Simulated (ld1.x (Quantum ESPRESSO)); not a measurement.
terbium (Tb): excitation energies, all-electron against TM

terbium, norm-conserving Troullier–Martins (Kleinman–Bylander form), made with ld1.x (Quantum ESPRESSO) 7.5 (PBE, scalar-relativistic). Core [Kr], reference 4d10 4f9 5s2 5p6 5d0 6s2 6p0. Waves: 5p (bound): rc 1.85 bohr; 4d (bound): rc 0.70 bohr; 4f (bound): rc 1.10 bohr; 5s (bound): rc 1.50 bohr. Local part: the s channel. Core correction: a·sin(br)/r model core, default radius (core density twice the valence density).

Occupied shells without a wave of their own: 6s. They enter only through the test configuration that unscreens the potential, and ld1.x also counts them in the model core charge.

Energies are relative to the spin-unpolarised reference configuration 4d10 4f9 5s2 5p6 5d0 6s2 6p0; without spin polarisation the order of configurations can differ from experiment.

ld1.x takes every shell without a wave as core, so the model core holds the 6s electrons as well and exchange and correlation see them twice. This cancels in the reference configuration, but the file is broken for other ones, and its errors say nothing about a proper core correction.

| valence configuration | charge | ΔE all-electron (eV) | error AE − PS (meV) |
| --- | --- | --- | --- |
| 4d10 4f9 5s2 5p6 5d0 6s1 6p0 | +1 | 6.163 | -223 |
| 4d10 4f9 5s2 5p6 5d0 6s0 6p0 | +2 | 17.687 | -793 |
| 4d10 4f8 5s2 5p6 5d0 6s0 6p0 | +3 | 42.990 | -1095 |
| 4d9 4f9 5s2 5p6 5d0 6s2 6p0 | +1 | 155.032 | -551 |
| 4d10 4f8 5s2 5p6 5d1 6s2 6p0 | 0 | 4.102 | -1260 |
| 4d10 4f8 5s2 5p6 5d0 6s2 6p0 | +1 | 10.049 | -20 |
| 4d10 4f8 5s2 5p6 5d1 6s1 6p0 | +1 | 10.844 | -1734 |

Timing: the calculation behind this needed 2.7 s on one thread (processor not recorded).
